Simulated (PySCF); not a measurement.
Species: C₆H₆F₃N.
Geometry (GFN2-xTB, Å), atoms numbered from 1 in this order:
```xyz
16
C6H6F3N angstrom
C     -0.2389    0.9786    1.0671
C     -0.2477    0.1247   -0.1553
C      0.8281   -0.4218   -0.7145
C      2.2180   -0.2548   -0.1929
F      2.5977    1.0359   -0.1007
F      2.3944   -0.7765    1.0369
F      3.1134   -0.8537   -0.9890
C     -1.6082   -0.1046   -0.7644
C     -2.3978   -0.9514    0.1004
N     -3.0164   -1.6152    0.7933
H     -0.4411    2.0140    0.7901
H      0.7122    0.9454    1.5879
H     -1.0262    0.6564    1.7479
H      0.7714   -1.0318   -1.6027
H     -2.1356    0.8480   -0.8730
H     -1.5308   -0.5844   -1.7426
```

A PySCF run (density fitting, gas phase, GFN2-xTB geometry) gave HOMO -6.93 eV, LUMO -1.71 eV, dipole 3.07 D.

Question: Which of these levels was it?
A. OLYP/cc-pVDZ
B. X3LYP/3-21G
C. wB97X-D/6-31G*
D. OLYP/pcSseg-1
E. PBE0/pcSseg-1

Answer: A. It is OLYP/cc-pVDZ. All candidates on this geometry:

| level and settings | kind | basis functions | SCF cycles | E (Eh) | HOMO (eV) | LUMO (eV) | dipole (D) |
| --- | --- | --- | --- | --- | --- | --- | --- |
| OLYP/pcSseg-1 | GGA | 200 | 16 | -586.2751 | -7.15 | -1.94 | 3.22 |
| OLYP/cc-pVDZ, grid level 4 | GGA | 170 | 16 | -586.3595 | -6.93 | -1.71 | 3.07 |
| X3LYP/3-21G | global hybrid | 102 | 15 | -583.0821 | -8.09 | -0.80 | 3.15 |
| PBE0/pcSseg-1 | global hybrid | 200 | 15 | -585.8309 | -8.61 | -1.24 | 3.41 |
| wB97X-D/6-31G*, start guess atom | range-separated hybrid | 152 | 11 | -586.3093 | -10.15 | 0.99 | 3.32 |

The nearest other candidate, by the summed differences of HOMO and LUMO, is OLYP/pcSseg-1: its HOMO differs by -0.22 eV and its LUMO by -0.23 eV. wB97X-D ran without the empirical dispersion term, which would shift the total energy alone. Cycle counts include a coarse-grid stage where the run had one. All basis functions are spherical, in the Pople sets too.

Wall times with 16 atoms in the input: X3LYP/3-21G NMR shielding, 8.9 s; PBE0/pcSseg-1 NMR shielding, 27 s; wB97X-D/6-31G* indirect spin-spin coupling, 36 s; OLYP/pcSseg-1 NMR shielding, 42 s; OLYP/cc-pVDZ NMR shielding, 50 s. They ran on one thread of Arm Neoverse V2. Each time covers all that its run computed. The hosts were shared, so the times are rough.
